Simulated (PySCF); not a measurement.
CrO2F2, SMILES [Cr](=[O])([F])([F])=[O], multiplicity 1. Heavy atoms are numbered as in [Cr:1](=[O:2])(=[O:3])([F:4])[F:5].

The structure is a stationary point at PBE0-D3(BJ)/def2-SVP. The spin state was assumed, not searched. The isomer is the one that the SMILES or the coordinates give; other isomers of the formula were not compared.

Method: PBE/def2-TZVP run with PySCF.

ESP charges are fitted to the potential on shells at 1.4 to 2.0 van der Waals radii. Atomic charges (e), one atom of each kind:

| atom | Mulliken | Löwdin | IAO | ESP fit | meta-Löwdin |
|---|---|---|---|---|---|
| Cr1 | 1.43 | ___ | 1.49 | 0.98 | 1.38 |
| O2 | -0.36 | ___ | -0.35 | -0.26 | -0.31 |
| F4 | -0.35 | ___ | -0.40 | -0.23 | -0.38 |

Fill in the missing entries. (The exact figures need the calculation; the answer reports its results.)


- Cr1, Löwdin: 0.38
- O2, Löwdin: -0.08
- F4, Löwdin: -0.11
